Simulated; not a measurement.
V(CO)6 (VC₆O₆). Charge 0, multiplicity 2. Geometry PBE-D4/def2-SVP; atoms count from 1.

| atom | x (Å) | y (Å) | z (Å) |
| --- | --- | --- | --- |
| V1 | -0.002 | -0.001 | 0.001 |
| C2 | -1.437 | 0.424 | 1.310 |
| O3 | -2.273 | 0.684 | 2.067 |
| C4 | 1.436 | -0.421 | -1.306 |
| O5 | 2.278 | -0.675 | -2.059 |
| C6 | -0.403 | -1.948 | -0.035 |
| O7 | -0.633 | -3.082 | -0.070 |
| C8 | 0.403 | 1.946 | 0.031 |
| O9 | 0.639 | 3.079 | 0.061 |
| C10 | 1.408 | -0.173 | 1.392 |
| O11 | 2.236 | -0.267 | 2.195 |
| C12 | -1.413 | 0.171 | -1.390 |
| O13 | -2.240 | 0.264 | -2.195 |

**Question.** Estimate the Mulliken populations from the PBE0/def2-TZVP orbitals of the program.

**Answer.** 
```
atom  charge (e)  spin (α − β)  d electrons
  V1       -0.07          0.94         3.99
  C2        0.09         -0.03            –
  O3       -0.08          0.04            –
  C4        0.09         -0.03            –
  O5       -0.08          0.04            –
  C6        0.09         -0.03            –
  O7       -0.08          0.03            –
  C8        0.09         -0.03            –
  O9       -0.08          0.04            –
 C10        0.09         -0.03            –
 O11       -0.08          0.04            –
 C12        0.09         -0.03            –
 O13       -0.08          0.04            –
```
Mulliken values depend strongly on the basis.

**Question.** Where does the spin sit?

**Answer.** Summed by element: V 0.94, C -0.16, O 0.21, of 1 unpaired in all. Largest on single atoms: V1 0.94, O11 0.04, O9 0.04.

**Question.** And the Mayer bond orders between heavy atoms (over 0.3)?

**Answer.** V1–C2 0.90 (1.99 Å); V1–C4 0.91 (1.99 Å); V1–C6 0.91 (1.99 Å); V1–C8 0.91 (1.99 Å); V1–C10 0.91 (1.99 Å); V1–C12 0.90 (1.99 Å); C2–O3 2.27 (1.16 Å); C4–O5 2.27 (1.16 Å); C6–O7 2.27 (1.16 Å); C8–O9 2.27 (1.16 Å); C10–O11 2.27 (1.16 Å); C12–O13 2.27 (1.16 Å).
